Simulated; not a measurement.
The multiplicity was assumed; other spin states weren't computed. def2 core potentials replace the inner electrons of W. The geometry has D4h symmetry (within 0.05 Å) and had no frequency check at the DFT level, so a distortion to lower symmetry isn't ruled out.

Species: W2(formamidinate)4 (charge 0, multiplicity 1).

Calculation: PBE-D3(BJ)/def2-SVP. No frequencies were computed at this level.

Input:
```yaml
crystal:
  periodic: [false, false, false]
  atoms:
    - { symbol: W, position_ang: [0.001361, -0.003053, 1.224021] }
    - { symbol: W, position_ang: [-0.00109, 0.002747, -1.224004] }
    - { symbol: N, position_ang: [2.096981, -0.001866, 1.152241] }
    - { symbol: N, position_ang: [2.094665, 0.003538, -1.156373] }
    - { symbol: C, position_ang: [2.719477, 0.001216, -0.002685] }
    - { symbol: H, position_ang: [3.820046, 0.001892, -0.003793] }
    - { symbol: H, position_ang: [2.747296, -0.003288, 1.941449] }
    - { symbol: H, position_ang: [2.743426, 0.005759, -1.946859] }
    - { symbol: N, position_ang: [0.000031, 2.092826, 1.159289] }
    - { symbol: N, position_ang: [-0.002159, 2.098288, -1.149329] }
    - { symbol: C, position_ang: [-0.0016, 2.719201, 0.006458] }
    - { symbol: H, position_ang: [-0.002509, 3.819769, 0.009063] }
    - { symbol: H, position_ang: [0.000245, 2.740489, 1.950673] }
    - { symbol: H, position_ang: [-0.003419, 2.749692, -1.937639] }
    - { symbol: N, position_ang: [-2.09443, -0.003582, 1.156396] }
    - { symbol: N, position_ang: [-2.096728, 0.002002, -1.152219] }
    - { symbol: C, position_ang: [-2.719223, -0.000854, 0.002712] }
    - { symbol: H, position_ang: [-3.819793, -0.000981, 0.003803] }
    - { symbol: H, position_ang: [-2.743168, -0.00564, 1.946897] }
    - { symbol: H, position_ang: [-2.747042, 0.003854, -1.941425] }
    - { symbol: N, position_ang: [0.002289, -2.098566, 1.14935] }
    - { symbol: N, position_ang: [-0.000103, -2.093086, -1.159266] }
    - { symbol: C, position_ang: [0.001324, -2.719477, -0.006432] }
    - { symbol: H, position_ang: [0.001472, -3.820042, -0.009055] }
    - { symbol: H, position_ang: [0.003301, -2.749967, 1.937663] }
    - { symbol: H, position_ang: [-0.000849, -2.74077, -1.950635] }
basis:
  gaussian: { orbitals: def2-svp }
hamiltonian:
  xc: pbe
  dispersion: d3bj
relax:
  max_steps: 150
  f_tol: 0.02
scf:
  lower_state_search: light
```

Output:

```
Functional definition: PBE
3318 factors; their error is unknown
mean field evaluation 1: about -19855.1235 eV, gradient 1.3e2 eV
mean field evaluation 2: about -19662.1609 eV, gradient 3.1e2 eV
mean field evaluation 4: about -19889.7777 eV, gradient 3.5e1 eV
mean field evaluation 8: about -19892.5834 eV, gradient 1.1e0 eV
mean field evaluation 16: about -19892.3737 eV, gradient 2.0e-3 eV
mean field -19892.37370227 eV, -731.0312500231 hartree, gradient 1.6e-5 eV, S^2 0.000000; 1 other end points of the search recorded, 0 dependent functions left out
reference -19892.37378824 eV, -731.0312531824 hartree; 60, 60 occupied and 232, 232 virtual orbitals, 3318 factors
relax step   1: F+E_penalty+E_count = -19893.53162861 eV  Δ(F+E_penalty+E_count) = +0.000e0 eV  max|allowed force component| = 4.767e0 eV/Å  Δτ_max = 0.0000 Å  (54 SCF iters, accepted)
these checks for a lower state are left out or cut short: starts, cluster_reference, orbital_swaps, neighbouring_geometries, increment
3318 factors; their error is unknown
mean field evaluation 32: about -19892.7587 eV, gradient 7.3e-1 eV
mean field -19892.76164251 eV, -731.0455065640 hartree, gradient 2.1e-5 eV, S^2 0.000000; 0 other end points of the search recorded, 0 dependent functions left out
reference -19892.76172849 eV, -731.0455097237 hartree; 60, 60 occupied and 232, 232 virtual orbitals, 3318 factors
relax step   2: F+E_penalty+E_count = -19893.91011186 eV  Δ(F+E_penalty+E_count) = -3.785e-1 eV  max|allowed force component| = 7.885e0 eV/Å  Δτ_max = 0.1953 Å  (39 SCF iters, accepted)
these checks for a lower state are left out or cut short: starts, cluster_reference, orbital_swaps, neighbouring_geometries, increment
3318 factors; their error is unknown
mean field -19893.36803902 eV, -731.0677912248 hartree, gradient 1.9e-5 eV, S^2 0.000000; 0 other end points of the search recorded, 0 dependent functions left out
reference -19893.36812487 eV, -731.0677943798 hartree; 60, 60 occupied and 232, 232 virtual orbitals, 3318 factors
relax step   3: F+E_penalty+E_count = -19894.50285258 eV  Δ(F+E_penalty+E_count) = -5.927e-1 eV  max|allowed force component| = 5.893e-1 eV/Å  Δτ_max = 0.0873 Å  (40 SCF iters, accepted)
these checks for a lower state are left out or cut short: starts, cluster_reference, orbital_swaps, neighbouring_geometries, increment
3318 factors; their error is unknown
mean field -19893.38958740 eV, -731.0685831133 hartree, gradient 1.2e-5 eV, S^2 0.000000; 0 other end points of the search recorded, 0 dependent functions left out
reference -19893.38967344 eV, -731.0685862751 hartree; 60, 60 occupied and 232, 232 virtual orbitals, 3318 factors
relax step   4: F+E_penalty+E_count = -19894.53017961 eV  Δ(F+E_penalty+E_count) = -2.733e-2 eV  max|allowed force component| = 1.753e-1 eV/Å  Δτ_max = 0.0212 Å  (37 SCF iters, accepted)
these checks for a lower state are left out or cut short: starts, cluster_reference, orbital_swaps, neighbouring_geometries, increment
3318 factors; their error is unknown
mean field -19893.39205476 eV, -731.0686737868 hartree, gradient 2.3e-5 eV, S^2 0.000000; 0 other end points of the search recorded, 0 dependent functions left out
reference -19893.39214087 eV, -731.0686769514 hartree; 60, 60 occupied and 232, 232 virtual orbitals, 3318 factors
relax step   5: F+E_penalty+E_count = -19894.53355636 eV  Δ(F+E_penalty+E_count) = -3.377e-3 eV  max|allowed force component| = 2.676e-2 eV/Å  Δτ_max = 0.0080 Å  (35 SCF iters, accepted)
these checks for a lower state are left out or cut short: starts, cluster_reference, orbital_swaps, neighbouring_geometries, increment
3318 factors; their error is unknown
mean field evaluation 64: about -19893.3922 eV, gradient 1.9e-5 eV
mean field -19893.39215934 eV, -731.0686776301 hartree, gradient 1.9e-5 eV, S^2 0.000000; 0 other end points of the search recorded, 0 dependent functions left out
reference -19893.39224546 eV, -731.0686807950 hartree; 60, 60 occupied and 232, 232 virtual orbitals, 3318 factors
relax step   6: F+E_penalty+E_count = -19894.53361877 eV  Δ(F+E_penalty+E_count) = -6.241e-5 eV  max|allowed force component| = 7.276e-3 eV/Å  Δτ_max = 0.0026 Å  (38 SCF iters, accepted)
3318 factors; their error is unknown
mean field -19893.39215934 eV, -731.0686776301 hartree, gradient 1.9e-5 eV, S^2 0.000000; 1 other end points of the search recorded, 0 dependent functions left out
reference -19893.39224546 eV, -731.0686807950 hartree; 60, 60 occupied and 232, 232 virtual orbitals, 3318 factors
Total energy: -19894.53370489 eV, -731.1106286555 hartree
Atom 0 at     0.001207    -0.002682     1.106705 Å, force     0.006594    -0.003782     0.006179 eV/Å
Atom 1 at    -0.001000     0.002560    -1.106684 Å, force     0.006693    -0.003565    -0.006180 eV/Å
Atom 2 at     2.137745    -0.002229     1.153074 Å, force     0.004031     0.003742    -0.001878 eV/Å
Atom 3 at     2.135442     0.003261    -1.157299 Å, force     0.004071     0.003660     0.001897 eV/Å
Atom 4 at     2.811576     0.001344    -0.002783 Å, force     0.000580    -0.001171    -0.000035 eV/Å
Atom 5 at     3.922672     0.002863    -0.003887 Å, force    -0.004105    -0.001325     0.000001 eV/Å
Atom 6 at     2.749968    -0.003367     1.975380 Å, force    -0.001013    -0.000163     0.001645 eV/Å
Atom 7 at     2.746026     0.006031    -1.980818 Å, force    -0.001014    -0.000158    -0.001649 eV/Å
Atom 8 at     0.000884     2.133709     1.160265 Å, force    -0.006541     0.002112    -0.001037 eV/Å
Atom 9 at    -0.001408     2.139182    -1.150105 Å, force    -0.006589     0.002144     0.001072 eV/Å
Atom 10 at    -0.001560     2.811415     0.006680 Å, force     0.004120     0.002620    -0.000041 eV/Å
Atom 11 at    -0.003441     3.922509     0.009314 Å, force     0.001516    -0.004151    -0.000015 eV/Å
Atom 12 at     0.000629     2.743165     1.984623 Å, force     0.000099    -0.000946     0.001656 eV/Å
Atom 13 at    -0.003297     2.752538    -1.971564 Å, force     0.000094    -0.000926    -0.001665 eV/Å
Atom 14 at    -2.135261    -0.004097     1.157317 Å, force    -0.001558     0.004313    -0.000801 eV/Å
Atom 15 at    -2.137563     0.001382    -1.153051 Å, force    -0.001544     0.004286     0.000816 eV/Å
Atom 16 at    -2.811380    -0.000947     0.002807 Å, force    -0.003194    -0.004527     0.000010 eV/Å
Atom 17 at    -3.922478    -0.000914     0.003914 Å, force     0.004115    -0.000159    -0.000002 eV/Å
Atom 18 at    -2.745849    -0.005921     1.980835 Å, force     0.000896     0.000040     0.001674 eV/Å
Atom 19 at    -2.749791     0.003460    -1.975350 Å, force     0.000897     0.000048    -0.001675 eV/Å
Atom 20 at     0.002934    -2.139286     1.150128 Å, force    -0.007276    -0.003548    -0.001645 eV/Å
Atom 21 at     0.000632    -2.133813    -1.160244 Å, force    -0.007275    -0.003544     0.001633 eV/Å
Atom 22 at     0.000986    -2.811529    -0.006657 Å, force     0.004281    -0.001160     0.000022 eV/Å
Atom 23 at    -0.000127    -3.922625    -0.009289 Å, force     0.001744     0.004154     0.000014 eV/Å
Atom 24 at     0.003098    -2.752640     1.971592 Å, force     0.000190     0.000992     0.001640 eV/Å
Atom 25 at    -0.000841    -2.743269    -1.984603 Å, force     0.000186     0.001014    -0.001637 eV/Å
Dipole moment:    -0.001114     0.000604     0.000004 e Å
```

Cost: about 3 core-minutes (a rough figure).
